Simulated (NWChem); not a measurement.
```tsv
	SMILES	formula	geometry optimised at
A	[S]=[V]([Cl])([Cl])[Cl]	VSCl3	B3LYP/6-31G* (spherical d)
B	[NH2][Sc]([NH2])[Cl]	ScN2H4Cl	PBE-D3(BJ)/def2-SVP
C	[Br][Al]([OH])[Cl]	AlHOBrCl	PBE-D3(BJ)/def2-SVP
D	[SiH3][O][Mg][Cl]	MgSiH3OCl	PBE-D3(BJ)/def2-SVP
```

**Question.** Rank by dipole moment, lowest first, as NWChem gives it at Hartree-Fock/STO-3G. Flexible species stand in one conformer each, which need not be the lowest.

**Answer.** A (1.73 D), D (2.03 D), C (2.84 D), B (3.15 D)
